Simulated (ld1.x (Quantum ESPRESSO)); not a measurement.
Configuration tests for Fe (TM)

- Element: Fe (Z = 26)
- Generator: ld1.x (Quantum ESPRESSO) 7.5
- Type: norm-conserving Troullier–Martins (Kleinman–Bylander form)
- Functional: LDA (PZ)
- Relativity: fully relativistic
- Frozen core: [Ne]
- Valence charge: 16
- Reference configuration: 3s2 3p6 3d6 4s1.5 4p0.5
- Partial waves: 3s (bound): rc 1.05 bohr; 3p (bound): rc 1.05 bohr; 3d (bound): rc 1.00 bohr
- Local potential: all-electron potential smoothed inside 0.95 bohr (lloc = -1)
- Core correction: a·sin(br)/r model core, default radius (core density twice the valence density)

Open shells are filled in proportion to 2j + 1 (rel_dist='average').

Occupied shells without a wave of their own: 4p, 4s. They enter only through the test configuration that unscreens the potential, and ld1.x also counts them in the model core charge.

Energies are relative to the spin-unpolarised reference configuration 3s2 3p6 3d6 4s1.5 4p0.5; without spin polarisation the order of configurations can differ from experiment.

ld1.x takes every shell without a wave as core, so the model core holds the 4p, 4s electrons as well and exchange and correlation see them twice. This cancels in the reference configuration, but the file is broken for other ones, and its errors say nothing about a proper core correction.

```csv
valence configuration,charge,ΔE all-electron (eV),error AE − PS (meV)
3s2 3p6 3d6 4s2 4p0,0,-2.055,+69
3s2 3p6 3d6 4s1 4p0,+1,6.926,-264
3s2 3p6 3d6 4s0 4p0,+2,23.418,-1102
3s2 3p6 3d5 4s2 4p0,+1,12.420,+77
3s2 3p6 3d6 4s1 4p1,0,2.122,-91
3s1 3p6 3d6 4s2 4p0,+1,99.336,+83
3s2 3p5 3d6 4s2 4p0,+1,65.541,+105
```

Levels in the configuration 3s1 3p6 3d6 4s2 4p0:

| level | all-electron (eV) | pseudo (eV) |
| --- | --- | --- |
| 3s j=1/2 | -109.903 | -109.880 |
| 3p j=1/2 | -77.164 | -77.113 |
| 3p j=3/2 | -75.563 | -75.513 |
| 3d j=3/2 | -22.944 | -22.949 |
| 3d j=5/2 | -22.768 | -22.775 |
| 4s j=1/2 | -14.427 | -14.815 |

A Bessel basis up to 400 Ry misses an occupied level by 0.04 Ry, so cutoffs and ghosts were not judged.

The run behind this needed 1.4 s on one thread (processor not recorded).
